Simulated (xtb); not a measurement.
xtb input (GFN2-xTB):

```bash
xtb mol.xyz --gfn 2 --sp --chrg 0 --uhf 1
```
mol.xyz:
```
7

P      1.05371992    -0.04559710     0.53336622
P     -0.95159722     0.07206098    -0.38132630
H      1.62055299     0.60298414    -0.59471627
H      1.23148554    -1.35161609     0.00682918
H     -1.85932400    -0.71480818     0.33747934
H     -1.44211500     1.38116975    -0.30757635
H     -1.08243994    -0.31468783    -1.72261470
```

End of the output:

```
         :::::::::::::::::::::::::::::::::::::::::::::::::::::
         ::                     SUMMARY                     ::
         :::::::::::::::::::::::::::::::::::::::::::::::::::::
         :: total energy              -7.463548415818 Eh    ::
         :: gradient norm              0.092770067734 Eh/a0 ::
         :: HOMO-LUMO gap              0.500135420872 eV    ::
         ::.................................................::
         :: SCC energy                -7.510224527978 Eh    ::
         :: -> isotropic ES            0.002491003747 Eh    ::
         :: -> anisotropic ES          0.001977197254 Eh    ::
         :: -> anisotropic XC          0.006237399179 Eh    ::
         :: -> dispersion             -0.003191921237 Eh    ::
         :: repulsion energy           0.046676112159 Eh    ::
         :: add. restraining           0.000000000000 Eh    ::
         :: total charge              -0.000000000172 e     ::
         :::::::::::::::::::::::::::::::::::::::::::::::::::::

           -------------------------------------------------
          |                Property Printout                |
           -------------------------------------------------

    * Orbital Energies and Occupations

         #    Occupation            Energy/Eh            Energy/eV
      -------------------------------------------------------------
         1        2.0000           -0.6894778             -18.7616
         2        2.0000           -0.6334298             -17.2365
         3        2.0000           -0.5096997             -13.8696
         4        2.0000           -0.5048945             -13.7389
         5        2.0000           -0.4556733             -12.3995
         6        2.0000           -0.4545314             -12.3684
         7        2.0000           -0.4107255             -11.1764
         8        0.9999           -0.2363125              -6.4304 (HOMO)
         9        0.0001           -0.2179329              -5.9303 (LUMO)
        10                         -0.2057605              -5.5990
        11                         -0.1965251              -5.3477
        12                         -0.1285966              -3.4993
        13                         -0.0680140              -1.8508
        14                         -0.0534469              -1.4544
Note: The following floating-point exceptions are signalling: IEEE_DENORMAL
normal termination of xtb
        15                         -0.0161189              -0.4386
        16                          0.0841972               2.2911
        17                          0.1132581               3.0819
        18                          0.1185123               3.2249
        19                          0.5118527              13.9282
       ...                                ...                  ...
        23                          1.1019703              29.9861
      -------------------------------------------------------------
                  HL-Gap            0.0183796 Eh            0.5001 eV
             Fermi-level           -0.2753209 Eh           -7.4919 eV

     #   Z          covCN         q      C6AA      α(0)
     1  15 P        2.928    -0.231   171.000    23.495
     2  15 P        3.906    -0.144   166.799    23.200
     3   1 H        0.976     0.050     2.314     2.377
     4   1 H        0.976     0.050     2.314     2.377
     5   1 H        0.977     0.100     1.782     2.086
     6   1 H        0.977     0.100     1.782     2.086
     7   1 H        0.976     0.076     2.015     2.218

 Mol. C6AA /au·bohr⁶  :       1094.352509
 Mol. C8AA /au·bohr⁸  :      47562.469960
 Mol. α(0) /au        :         57.839511

Wiberg/Mayer (AO) data.
largest (>0.10) Wiberg bond orders for each atom

 ---------------------------------------------------------------------------
     #   Z sym  total        # sym  WBO       # sym  WBO       # sym  WBO
 ---------------------------------------------------------------------------
     1  15 P    3.119 --     2 P    1.139     3 H    0.927     4 H    0.927
     2  15 P    3.961 --     1 P    1.139     6 H    0.900     5 H    0.900
                             7 H    0.900
     3   1 H    0.997 --     1 P    0.927
     4   1 H    0.997 --     1 P    0.927
     5   1 H    0.990 --     2 P    0.900
     6   1 H    0.990 --     2 P    0.900
     7   1 H    0.992 --     2 P    0.900
 ---------------------------------------------------------------------------

Topologies differ in total number of bonds
Writing topology from bond orders to xtbtopo.mol

molecular dipole:
                 x           y           z       tot (Debye)
 q only:       -0.709       0.010      -0.426
   full:       -0.996      -0.019      -0.707       3.105
molecular quadrupole (traceless):
                xx          xy          yy          xz          yz          zz
 q only:        0.692      -0.287       0.135      -0.571      -0.182      -0.828
  q+dip:        0.061      -0.612       1.321      -2.778      -0.266      -1.381
   full:       -0.242      -0.586       1.928      -3.325      -0.458      -1.686

           -------------------------------------------------
          | TOTAL ENERGY               -7.463548415818 Eh   |
          | GRADIENT NORM               0.092770067734 Eh/α |
          | HOMO-LUMO GAP               0.500135420872 eV   |
           -------------------------------------------------

------------------------------------------------------------------------
------------------------------------------------------------------------
 total:
 SCF:
```
